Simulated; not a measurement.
# Cost against result

Saddle point of CH6OSSi, singlet (CH₆OSSi ([CH3][O][SiH2][SH]) → CH₄OSi ([CH2]1[O][SiH2]1) + H₂S; bonds formed: Si1–C4, S2–H5; bonds broken: Si1–S2, C4–H5), PBE0-D4/def2-TZVP structure:

```xyz
10
angstrom
Si -0.2882 0.9297 -0.0024
S 2.1436 0.1297 0.1431
O -1.7839 0.2475 -0.2366
C -0.8540 -0.8653 -0.3794
H 0.7055 -0.5601 -0.1690
H -0.2124 1.4827 1.3614
H 0.0865 1.7716 -1.1512
H 2.0438 -0.2214 1.4352
H -0.9947 -1.6299 0.3856
H -0.8460 -1.2843 -1.3866
```

Barriers are electronic and count from the start structure reached by relaxing down the imaginary mode.

Basis: as named in each row; cores frozen in the correlated methods. B3LYP uses VWN-RPA correlation. Extrapolation: Hartree–Fock as exp(−7.88 √X), correlation as X^−2.97.

Times are rough, for one single point on 4 threads of a shared host (Arm Neoverse V2).

The estimate by CCSD(T) at an estimated basis limit (MP2 extrapolated from triple and quadruple zeta, plus CCSD(T) − MP2 in triple zeta) is 340.9 kJ/mol.

| method | basis | time (s) | barrier (kJ/mol) | method less estimate |
| --- | --- | --- | --- | --- |
| HF | STO-3G | under 1 | 604.4 | 263.5 |
| PBE-D4 | STO-3G | under 1 | 375.7 | 34.9 |
| SPW92 | def2-SVP | under 1 | 291.5 | -49.4 |
| B3LYP-D4 | 6-31G | under 1 | 392.4 | 51.5 |
| PBE-D4 | def2-SVP | under 1 | 304.0 | -36.9 |
| PBE0-D4 | def2-SVP | under 1 | 334.1 | -6.7 |
| SPW92 | def2-TZVPP | under 1 | 277.4 | -63.4 |
| BLYP-D4 | def2-TZVPP | 1 | 314.4 | -26.4 |
| PBE-D4 | def2-TZVPP | 2 | 290.4 | -50.4 |
| CCSD(T) | def2-SVP | 2 | 372.1 | 31.3 |
| PBE0-D4 | def2-TZVPP | 2 | 318.3 | -22.5 |
| B3LYP-D4 | def2-TZVPP | 2 | 336.1 | -4.8 |
| BHLYP-D4 | def2-TZVPP | 2 | 370.4 | 29.5 |
| CAM-B3LYP-D4 | def2-TZVPP | 2 | 350.4 | 9.6 |
| wB97M-V | def2-SVP | 3 | 353.2 | 12.4 |
| r2SCAN-D4 | def2-TZVPP | 3 | 311.8 | -29.0 |
| r2SCAN0-D4 | def2-TZVPP | 3 | 331.4 | -9.4 |
| RPA on PBE | def2-TZVPP | 3 | 336.6 | -4.2 |
| PBE-QIDH | def2-TZVPP | 4 | 338.2 | -2.7 |
| B2PLYP | def2-TZVPP | 4 | 341.8 | 0.9 |
| wB97X-V | def2-TZVPP | 6 | 345.3 | 4.4 |
| wB97M-V | def2-TZVPP | 6 | 338.8 | -2.1 |
| B97M-V | def2-TZVPP | 7 | 328.7 | -12.1 |
| MP2 | def2-QZVPP | 13 | 335.1 | -5.8 |
| CCSD(T) | def2-TZVPP | 55 | 344.1 | 3.2 |

All methods are single points on the PBE0-D4 structures.

T1 diagnostic: at most 0.014.

Labels in which every atom is bracketed show which atoms are joined, not bond orders.
